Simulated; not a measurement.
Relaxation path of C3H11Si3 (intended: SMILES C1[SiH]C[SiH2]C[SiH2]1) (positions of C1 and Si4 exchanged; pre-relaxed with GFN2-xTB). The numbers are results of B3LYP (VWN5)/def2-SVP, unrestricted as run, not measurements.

SMILES: C1C[SiH][SiH2][SiH2]C1
```xyz
17

C      0.1482    -0.4791     1.4114
Si     1.7948    -0.6634    -0.9825
C      0.9014    -1.4683     0.5113
Si     0.3152     0.7335    -2.0406
C     -1.2170    -0.0409     0.8707
Si    -1.2123     1.3648    -0.4217
H     -0.3276     0.0058    -3.1501
H      0.9446     1.8875    -2.6983
H      3.0311    -0.0801    -0.4218
H      0.1974    -2.2333     0.1754
H      1.6415    -1.9895     1.1228
H      0.7714     0.4004     1.6021
H     -0.0122    -0.9663     2.3800
H     -1.7312    -0.9173     0.4676
H     -1.8227     0.2929     1.7169
H     -0.8115     2.5922     0.2839
H     -2.6111     1.5612    -0.8270
```
Charge 0, spin multiplicity 2.

Energy above the end point at the optimiser's evaluations (trial steps that it rejected included):

(evaluation, kcal/mol): (1, 4.43); (2, 0.94); (3, 0.47); (4, 0.39); (5, 0.27); (6, 0.11); (7, 0.04); (8, 0.01); (9, 0.00); (10, 0.00); (11, 0.00)

Distances along the way (Å):

```csv
evaluation,C1–Si2,C1–Si6,C1–H7,C1–H8
1,2.91,2.93,4.61,4.81
3,2.96,2.96,4.70,4.94
5,2.95,2.95,4.64,5.02
7,2.97,2.97,4.63,5.08
9,2.96,2.96,4.58,5.09
11,2.96,2.96,4.58,5.09
```

Outcome: it keeps the bonding that the shown geometry already has, which is not the intended one, SMILES C1C[SiH][SiH2][SiH2]C1; minimum (C1). Another start of this set ends 18.6 kcal/mol lower at this level (the intended structure, SMILES C1[SiH]C[SiH2]C[SiH2]1; Cs). <S²> = 0.75.
